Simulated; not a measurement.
C4H10O3 (`COC(OC)OC`), 17 atoms. The species carries charge 0 and has multiplicity 1. Hardware: A = 2 threads of an AMD EPYC 7R13 on a shared host; B = 2 threads of an AMD EPYC 7R13 on a shared host and a share of an NVIDIA H100 80 GB. Correlated methods freeze the cores. Open-shell runs search over several starts.

Q: How many basis functions does each run have, and how long does it take? UKS B2PLYP (frozen core)/def2-TZVPP energy of the cation [B]; UKS r2SCAN-D4/def2-TZVPP energy of the cation [B]; RKS PBE0-D4/def2-SVP energy [A]; RHF-CCSD(T)/def2-TZVPP energy [B]; RKS PBE0-D4/def2-TZVP relaxation (7 steps) [B]; RHF-MP2/def2-QZVPP energy [B]; UKS PBE-D4/def2-TZVPP energy of the cation [B]; RKS ωB97M-V/def2-SVP energy [A]; direct RPA on PBE orbitals/def2-TZVPP energy [B]; UKS ωB97M-V/def2-TZVPP energy of the cation [B]; RKS PBE0-D4/def2-QZVPP energy [B]; RHF-CCSD(T)/def2-SVP energy [B]. (An estimate is asked.)

A: The calculation gave: Other jobs shared the machine, so times are rough.

| level | job | functions | wall time | peak host memory (GiB) |
| --- | --- | --- | --- | --- |
| RKS PBE0-D4/def2-SVP | energy [A] | 148 | 2.9 s | 0.81 |
| RKS PBE0-D4/def2-QZVPP | energy [B] | 699 | 6 s | 1.2 |
| RHF-CCSD(T)/def2-SVP | energy [B] | 148 | 6.5 s | 0.81 |
| direct RPA on PBE orbitals/def2-TZVPP | energy [B] | 357 | 8 s | 1.7 |
| RKS ωB97M-V/def2-SVP | energy [A] | 148 | 9.5 s | 0.81 |
| UKS PBE-D4/def2-TZVPP | energy of the cation [B] | 357 | 11 s | 0.95 |
| RHF-MP2/def2-QZVPP | energy [B] | 699 | 11 s | 1.3 |
| UKS r2SCAN-D4/def2-TZVPP | energy of the cation [B] | 357 | 14 s | 1 |
| RHF-CCSD(T)/def2-TZVPP | energy [B] | 357 | 23 s | 0.85 |
| UKS B2PLYP (frozen core)/def2-TZVPP | energy of the cation [B] | 357 | 29 s | 1.7 |
| RKS PBE0-D4/def2-TZVP | relaxation (7 steps) [B] | 277 | 29 s | 0.9 |
| UKS ωB97M-V/def2-TZVPP | energy of the cation [B] | 357 | 33 s | 1.2 |
